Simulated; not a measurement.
Question: Calculated with a radial shooting solver on a logarithmic mesh with Libxc functionals: Dirac Kohn-Sham, PBE, spin-unpolarised, spherical densities, finite nucleus; open shells fill j = l - 1/2 first; Fermi nuclear charge, rms radius of each element as measured or else 0.836 A^(1/3) + 0.57 fm. Each species is in its NIST ground configuration. Rank Tc, Mn, Bh, Re by mean radius of the outermost orbital (bohr), largest first.

Answer: Tc 3.31, Mn 3.10, Re 3.09, Bh 2.92.

Timing: 8 timed runs behind this took 0.09 to 0.23 s of wall time each (median 0.15 s), on one thread (processor not recorded).
